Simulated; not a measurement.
Results of a calculation; reference values are marked as such.
Species: Cn. Configuration: [Rn] 5f14 6d9 7s2 7d1 (a chosen configuration; the ground configuration is not known).

Level of theory: scalar-relativistic Kohn-Sham, PBE, spin-polarised, spherical densities, point nucleus; open shells are filled with parallel spins first (spin-orbit coupling, left out, can overturn this in heavy ions) (a radial shooting solver on a logarithmic mesh with Libxc functionals).

Energy parts (eV):
part                       energy
total                 -1280832.63
kinetic                1729957.82
electron-nucleus      -3446481.59
Hartree                 454322.38
exchange-correlation    -18631.24

Orbitals (lengths in bohr, moments of r in powers of bohr; r(90%) holds 90 % of the orbital's charge):
[
 {"orbital": "1s down", "occ.": "1", "eigenvalue (eV)": "-193807.2", "<r>": "0.009712", "r(90%)": "0.0186"},
 {"orbital": "1s up", "occ.": "1", "eigenvalue (eV)": "-193807.2", "<r>": "0.009712", "r(90%)": "0.0186"},
 {"orbital": "2s up", "occ.": "1", "eigenvalue (eV)": "-39475.28", "<r>": "0.04088", "r(90%)": "0.0648"},
 {"orbital": "2s down", "occ.": "1", "eigenvalue (eV)": "-39475.24", "<r>": "0.04088", "r(90%)": "0.0648"},
 {"orbital": "2p up", "occ.": "3", "eigenvalue (eV)": "-29387.12", "<r>": "0.04156", "r(90%)": "0.0685"},
 {"orbital": "2p down", "occ.": "3", "eigenvalue (eV)": "-29387.09", "<r>": "0.04156", "r(90%)": "0.0685"},
 {"orbital": "3s up", "occ.": "1", "eigenvalue (eV)": "-10570.72", "<r>": "0.1070", "r(90%)": "0.158"},
 {"orbital": "3s down", "occ.": "1", "eigenvalue (eV)": "-10570.70", "<r>": "0.1070", "r(90%)": "0.158"},
 {"orbital": "3p up", "occ.": "3", "eigenvalue (eV)": "-7886.378", "<r>": "0.1173", "r(90%)": "0.176"},
 {"orbital": "3p down", "occ.": "3", "eigenvalue (eV)": "-7886.361", "<r>": "0.1173", "r(90%)": "0.176"},
 {"orbital": "3d up", "occ.": "5", "eigenvalue (eV)": "-6310.522", "<r>": "0.1083", "r(90%)": "0.167"},
 {"orbital": "3d down", "occ.": "5", "eigenvalue (eV)": "-6310.494", "<r>": "0.1083", "r(90%)": "0.167"},
 {"orbital": "4s up", "occ.": "1", "eigenvalue (eV)": "-3018.708", "<r>": "0.2284", "r(90%)": "0.327"},
 {"orbital": "4s down", "occ.": "1", "eigenvalue (eV)": "-3018.674", "<r>": "0.2284", "r(90%)": "0.327"},
 {"orbital": "4p up", "occ.": "3", "eigenvalue (eV)": "-2153.099", "<r>": "0.2578", "r(90%)": "0.371"},
 {"orbital": "4p down", "occ.": "3", "eigenvalue (eV)": "-2153.070", "<r>": "0.2578", "r(90%)": "0.371"},
 {"orbital": "4d up", "occ.": "5", "eigenvalue (eV)": "-1553.576", "<r>": "0.2663", "r(90%)": "0.392"},
 {"orbital": "4d down", "occ.": "5", "eigenvalue (eV)": "-1553.542", "<r>": "0.2663", "r(90%)": "0.392"},
 {"orbital": "4f up", "occ.": "7", "eigenvalue (eV)": "-996.9042", "<r>": "0.2528", "r(90%)": "0.384"},
 {"orbital": "4f down", "occ.": "7", "eigenvalue (eV)": "-996.8710", "<r>": "0.2528", "r(90%)": "0.384"},
 {"orbital": "5s up", "occ.": "1", "eigenvalue (eV)": "-784.7449", "<r>": "0.4511", "r(90%)": "0.634"},
 {"orbital": "5s down", "occ.": "1", "eigenvalue (eV)": "-784.6673", "<r>": "0.4511", "r(90%)": "0.634"},
 {"orbital": "5p up", "occ.": "3", "eigenvalue (eV)": "-497.8772", "<r>": "0.5247", "r(90%)": "0.742"},
 {"orbital": "5p down", "occ.": "3", "eigenvalue (eV)": "-497.8099", "<r>": "0.5247", "r(90%)": "0.742"},
 {"orbital": "5d up", "occ.": "5", "eigenvalue (eV)": "-279.9125", "<r>": "0.5922", "r(90%)": "0.852"},
 {"orbital": "5d down", "occ.": "5", "eigenvalue (eV)": "-279.8477", "<r>": "0.5922", "r(90%)": "0.852"},
 {"orbital": "6s up", "occ.": "1", "eigenvalue (eV)": "-145.7849", "<r>": "0.9223", "r(90%)": "1.30"},
 {"orbital": "6s down", "occ.": "1", "eigenvalue (eV)": "-145.5287", "<r>": "0.9214", "r(90%)": "1.30"},
 {"orbital": "5f up", "occ.": "7", "eigenvalue (eV)": "-80.6977", "<r>": "0.7096", "r(90%)": "1.07"},
 {"orbital": "5f down", "occ.": "7", "eigenvalue (eV)": "-80.5802", "<r>": "0.7090", "r(90%)": "1.07"},
 {"orbital": "6p up", "occ.": "3", "eigenvalue (eV)": "-69.3371", "<r>": "1.164", "r(90%)": "1.66"},
 {"orbital": "6p down", "occ.": "3", "eigenvalue (eV)": "-68.8536", "<r>": "1.163", "r(90%)": "1.66"},
 {"orbital": "7s up", "occ.": "1", "eigenvalue (eV)": "-15.7767", "<r>": "2.294", "r(90%)": "3.32"},
 {"orbital": "6d up", "occ.": "5", "eigenvalue (eV)": "-15.5924", "<r>": "1.677", "r(90%)": "2.52"},
 {"orbital": "7s down", "occ.": "1", "eigenvalue (eV)": "-15.3397", "<r>": "2.307", "r(90%)": "3.34"},
 {"orbital": "6d down", "occ.": "4", "eigenvalue (eV)": "-15.0154", "<r>": "1.682", "r(90%)": "2.54"},
 {"orbital": "7d up", "occ.": "1", "eigenvalue (eV)": "-0.8008", "<r>": "9.928", "r(90%)": "14.6"}
]

The highest occupied level is 7d up at -0.801 eV. Spin moment in Bohr magnetons: 2.

The calculation behind this took 0.48 s of wall time on one thread (processor not recorded).
